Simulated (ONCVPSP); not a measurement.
## Logarithmic derivatives: zinc (Zn), ONCV

```
Element                 : Zn (Z = 30)
Generator               : ONCVPSP 4.0.1
Type                    : optimised norm-conserving Vanderbilt (ONCV)
Functional              : PW91
Relativity              : scalar-relativistic
Frozen core             : [Ne]
Valence charge          : 20
Reference configuration : 3s2 3p6 3d10 4s1.5 4p0.5
Partial waves           : 3s+4s: rc 0.95 bohr, ncon 4, nbas 7, qcut 16 1/bohr, 2 projectors; 3p+4p: rc 1.35 bohr, ncon 4, nbas 8, qcut 9.9 1/bohr, 2 projectors; 3d: rc 0.95 bohr, ncon 4, nbas 9, qcut 18.2 1/bohr, 2 projectors, debl 1 Ha
Local potential         : polynomial inside 0.90 bohr (lpopt 3, dvloc0 6 Ha)
Core correction         : Teter function, fcfact 5.25, rcfact 1.75
```

The phase is arctan(r·R′/R) of the radial function R(r), unwrapped; energies in Ha, scanned from -6 to 5 Ha. A pole is an energy at which the radial function vanishes at the test radius. The pseudo phase is shifted by a multiple of π to meet the all-electron one at the reference energy, and phase errors are pseudo minus all-electron; the curves can meet again beyond the range given. Levels narrower than the energy grid can be missing from the lists of poles.

```json
{"channel": "s", "radius (bohr)": "0.96", "reference energy (Ha)": "-0.25", "poles, all-electron": "-2.49", "poles, pseudo": "-2.49", "unbroken range about the reference energy with phases within 0.05 rad": "the whole range", "phase error 1 Ha above the reference energy (rad)": "+0.000"}
{"channel": "p", "radius (bohr)": "1.37", "reference energy (Ha)": "-0.06", "poles, all-electron": "-2.77", "poles, pseudo": "-2.77", "unbroken range about the reference energy with phases within 0.05 rad": "the whole range", "phase error 1 Ha above the reference energy (rad)": "+0.000"}
{"channel": "d", "radius (bohr)": "0.96", "reference energy (Ha)": "-0.42", "poles, all-electron": "1.88", "poles, pseudo": "1.88", "unbroken range about the reference energy with phases within 0.05 rad": "the whole range", "phase error 1 Ha above the reference energy (rad)": "-0.000"}
```

Phases in the p channel:

| E (Ha) | all-electron | pseudo |
| --- | --- | --- |
| -5.96 | 1.243 | 1.243 |
| -5.68 | 1.224 | 1.224 |
| -5.40 | 1.200 | 1.200 |
| -5.12 | 1.171 | 1.171 |
| -4.84 | 1.131 | 1.131 |
| -4.56 | 1.074 | 1.074 |
| -4.28 | 0.982 | 0.982 |
| -4.00 | 0.809 | 0.809 |
| -3.72 | 0.381 | 0.381 |
| -3.44 | -0.602 | -0.602 |
| -3.16 | -1.264 | -1.264 |
| -2.88 | -1.514 | -1.514 |
| -2.60 | -1.637 | -1.637 |
| -2.32 | -1.715 | -1.715 |
| -2.04 | -1.773 | -1.773 |
| -1.76 | -1.822 | -1.822 |
| -1.48 | -1.868 | -1.868 |
| -1.20 | -1.914 | -1.914 |
| -0.92 | -1.962 | -1.962 |
| -0.64 | -2.016 | -2.016 |
| -0.36 | -2.078 | -2.078 |
| -0.08 | -2.154 | -2.154 |
| 0.20 | -2.248 | -2.248 |
| 0.48 | -2.368 | -2.368 |
| 0.76 | -2.525 | -2.525 |
| 1.04 | -2.729 | -2.729 |
| 1.32 | -2.982 | -2.982 |
| 1.60 | -3.266 | -3.265 |
| 1.88 | -3.541 | -3.541 |
| 2.16 | -3.775 | -3.774 |
| 2.44 | -3.958 | -3.957 |
| 2.72 | -4.096 | -4.096 |
| 3.00 | -4.202 | -4.202 |
| 3.28 | -4.284 | -4.284 |
| 3.56 | -4.349 | -4.348 |
| 3.84 | -4.402 | -4.401 |
| 4.12 | -4.445 | -4.444 |
| 4.40 | -4.481 | -4.481 |
| 4.68 | -4.512 | -4.511 |
| 4.96 | -4.539 | -4.538 |

Time and hardware: the ONCVPSP run behind this took 7 s on one thread (processor not recorded).
